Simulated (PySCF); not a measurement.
Output of ΔSCF core-hole calculations on `BC#CC#CC`.

Theory: delta-SCF UKS SCAN, pcX-2 on the ionised atom, pcseg-1 elsewhere, spin-free X2C in PySCF 2.14.0. The program numbers atoms from 0. The cycles run on a coarse integration grid; for E(ground) and E(ion) the exchange–correlation energy is redone on a finer one, so they differ from the last cycle, and only they enter the binding energy.

Coordinates (Å, GFN2-xTB):
```
B     -2.767127     0.569922     2.493490
C     -1.650971     0.341826     1.540603
C     -0.729350     0.152134     0.763499
C      0.293862    -0.058521    -0.095507
C      1.210944    -0.249019    -0.860988
C      2.301396    -0.472905    -1.774160
H     -2.876161     1.611426     3.018578
H     -3.525921    -0.294824     2.714099
H      2.783921    -1.426233    -1.555156
H      1.926341    -0.497429    -2.798024
H      3.038491     0.326294    -1.687467
```

```
ground state, core basis on atom 5 (C), 140 functions
  cycle   1  E = -218.19239439  |g| = 5.91e-02
  cycle   2  E = -218.19161728  |g| = 5.45e-02
  cycle   3  E = -218.19105501  |g| = 6.75e-02
  cycle   4  E = -218.19247826  |g| = 1.26e-02
  cycle   5  E = -218.19251747  |g| = 4.40e-03
  cycle   6  E = -218.19252273  |g| = 2.40e-04
  E(ground) = -218.19948342 Eh
hole in C 1s of atom 5
  cycle   1  E = -206.90543295  |g| = 1.50e+00
  cycle   2  E = -204.64464206  |g| = 2.28e+00
  cycle   3  E = -206.32095488  |g| = 1.20e+00
  cycle   4  E = -207.25563517  |g| = 5.85e-01
  ...
  cycle  13  E = -207.46617836  |g| = 1.19e-03
  cycle  14  E = -207.46619382  |g| = 1.00e-03
  cycle  15  E = -207.46620457  |g| = 4.79e-04
  E(ion) = -207.47278587 Eh   <S^2> = 0.7766   hole on atom = 1.000
```

Problem. What is the C 1s binding energy of atom 5?

Solution. (-207.472786 − (-218.199483)) Eh × 27.2114 eV/Eh = 291.89 eV, for the propargylic carbon.

```
ground state, core basis on atom 4 (C), 140 functions
  cycle   1  E = -218.19756315  |g| = 6.23e-02
  cycle   2  E = -218.19643195  |g| = 7.11e-02
  cycle   3  E = -218.19678191  |g| = 5.84e-02
  cycle   4  E = -218.19767661  |g| = 1.60e-02
  cycle   5  E = -218.19775221  |g| = 6.41e-03
  cycle   6  E = -218.19776281  |g| = 7.30e-04
  cycle   7  E = -218.19776226  |g| = 2.24e-04
  E(ground) = -218.20582765 Eh
hole in C 1s of atom 4
  cycle   1  E = -206.91790345  |g| = 1.52e+00
  cycle   2  E = -204.28521047  |g| = 2.50e+00
  cycle   3  E = -206.81671567  |g| = 1.04e+00
  cycle   4  E = -207.29495371  |g| = 5.68e-01
  ...
  cycle  13  E = -207.52085247  |g| = 1.00e-03
  cycle  14  E = -207.52085679  |g| = 5.74e-04
  cycle  15  E = -207.52085830  |g| = 3.79e-04
  E(ion) = -207.52787638 Eh   <S^2> = 0.9290   hole on atom = 1.000
```

Problem. What is the C 1s binding energy of atom 4?

Solution. (-207.527876 − (-218.205828)) Eh × 27.2114 eV/Eh = 290.56 eV, for the alkyne carbon.

```
ground state, core basis on atom 3 (C), 140 functions
  cycle   1  E = -218.19900185  |g| = 6.10e-02
  cycle   2  E = -218.19785381  |g| = 6.59e-02
  cycle   3  E = -218.19771137  |g| = 6.65e-02
  cycle   4  E = -218.19911636  |g| = 1.42e-02
  cycle   5  E = -218.19917949  |g| = 3.31e-03
  cycle   6  E = -218.19918180  |g| = 8.89e-04
  cycle   7  E = -218.19918194  |g| = 1.59e-04
  E(ground) = -218.20731302 Eh
hole in C 1s of atom 3
  cycle   1  E = -206.92903648  |g| = 1.52e+00
  cycle   2  E = -205.24031676  |g| = 2.22e+00
  cycle   3  E = -207.03996755  |g| = 8.20e-01
  cycle   4  E = -207.18865355  |g| = 6.92e-01
  ...
  cycle  13  E = -207.51170669  |g| = 1.63e-03
  cycle  14  E = -207.51171609  |g| = 8.18e-04
  cycle  15  E = -207.51171862  |g| = 3.50e-04
  E(ion) = -207.51864350 Eh   <S^2> = 0.8859   hole on atom = 1.000
```

Problem. What is the C 1s binding energy of atom 3?

Solution. (-207.518643 − (-218.207313)) Eh × 27.2114 eV/Eh = 290.85 eV, for the alkyne carbon.

```
ground state, core basis on atom 1 (C), 140 functions
  cycle   1  E = -218.19649137  |g| = 5.99e-02
  cycle   2  E = -218.19535054  |g| = 6.62e-02
  cycle   3  E = -218.19539743  |g| = 6.36e-02
  cycle   4  E = -218.19659250  |g| = 1.22e-02
  cycle   5  E = -218.19663835  |g| = 2.02e-03
  cycle   6  E = -218.19663857  |g| = 5.19e-04
  cycle   7  E = -218.19663856  |g| = 8.90e-05
  E(ground) = -218.20489760 Eh
hole in C 1s of atom 1
  cycle   1  E = -206.95287721  |g| = 1.51e+00
  cycle   2  E = -204.59313423  |g| = 2.40e+00
  cycle   3  E = -206.92427910  |g| = 9.99e-01
  cycle   4  E = -207.38754514  |g| = 4.93e-01
  ...
  cycle  13  E = -207.54898778  |g| = 8.21e-04
  cycle  14  E = -207.54898979  |g| = 5.58e-04
  cycle  15  E = -207.54899023  |g| = 1.70e-04
  E(ion) = -207.55583389 Eh   <S^2> = 0.8702   hole on atom = 1.000
```

Problem. What is the C 1s binding energy of atom 1?

Solution. (-207.555834 − (-218.204898)) Eh × 27.2114 eV/Eh = 289.78 eV, for the alkyne carbon.

The ground state is recomputed for each atom, because the flexible core basis sits on the ionised atom alone; energies of different blocks can't be mixed. The unrestricted hole states depart most from a pure doublet (⟨S²⟩ = 0.75; over 0.85 named) for atom 4 (0.93), atom 3 (0.89) and atom 1 (0.87), which makes these values less certain. Isolated species at its GFN2-xTB geometry, gas phase.

The run took 35 s of wall time on Arm Neoverse V2, one thread, on a shared host.
Labels such as C1 count atoms from 1, the log's own numbers from 0.
